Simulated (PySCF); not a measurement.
Predicted microwave data (PBE0-D3(BJ)/def2-SVP geometry optimisation, gas phase (PySCF)) for one isomer of C4H6S2Si:

| Quantity | Value |
| --- | --- |
| Rotational constants | A = 3622, B = 868.0, C = 706.2 MHz |
| Dipole components | \|μa\| = 0.31 D, \|μb\| = 0.59 D, \|μc\| = 0.04 D |
| Inertial defect | -6.06 u·Å² |
| κ | -0.89 |

Question: Which candidate fits, each taken in the one conformer that was computed?
A. `[SiH3:1][S:2][c:3]1[cH:4][cH:5][s:6][cH:7]1` with Si1–S2–C3–C4 -178°
B. `[SiH3:1][S:2][c:3]1[cH:4][cH:5][cH:6][s:7]1` with Si1–S2–C3–C4 -177°

Answer: A. It is [SiH3]Sc1ccsc1, an asymmetric top. The candidates at the same level (rigid rotor, commonest isotopes):

```csv
SMILES,A (MHz),B (MHz),C (MHz),μa (D),μb (D),μc (D),Δ (u·Å²),point group,rotor
[SiH3]Sc1ccsc1,3622,868.0,706.2,0.31,0.59,0.04,-6.06,near Cs,asymmetric top
[SiH3]Sc1cccs1,3424,1031,800.1,0.45,0.75,0.06,-6.27,near Cs,asymmetric top
```

`[SiH3]Sc1cccs1` has B 19 % too high. No structure here is proved a minimum.

Cost: of two timed runs behind this (PBE0-D3(BJ)/def2-SVP geometry optimisation; inputs of 13 atoms), the shorter needed 48 s of wall time and the longer 52 s, on one thread (processor not recorded).
